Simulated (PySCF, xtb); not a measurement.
BF3H2O, neutral, multiplicity 1. Atoms are numbered in the order given.

```xyz
7

B     -0.2865     0.0393     0.0000
F     -0.3172     0.7524    -1.1491
F     -0.3172     0.7524     1.1491
F     -0.9115    -1.1433     0.0000
O      1.4554    -0.4299     0.0000
H      1.8516    -0.0055     0.7782
H      1.8516    -0.0055    -0.7782
```

Coordinates come from a B3LYP-D3(BJ)/def2-SVP optimisation.

The numbers are results of C-PCM-M06-2X/def2-SVP (PySCF 2.14.0), not measurements.

The values are the electrostatic part of the solvation free energy, E(continuum) − E(gas) at the gas-phase geometry, in a cavity of scaled van der Waals radii (PySCF's table); cavitation and dispersion terms are not included. In vacuum the orbital gap is 13.78 eV. The dipole moment in vacuum is 4.59 D.

Estimate the values in water (ε = 78.36), ethanol (ε = 24.85), toluene (ε = 2.37). (Estimate from the structure and the level; the computed values follow.)


| solvent | ε | ΔG(elec) (kcal/mol) | dipole (D) | gap (eV) |
|---|---|---|---|---|
| water | 78.36 | -12.4 | 5.19 | 14.68 |
| ethanol | 24.85 | -12.0 | 5.17 | 14.66 |
| toluene | 2.37 | -7.0 | 4.93 | 14.37 |

For comparison, GFN2-xTB/ALPB(water) (xtb, at the GFN2-xTB geometry, all terms of that model) gives -16.6 kcal/mol.
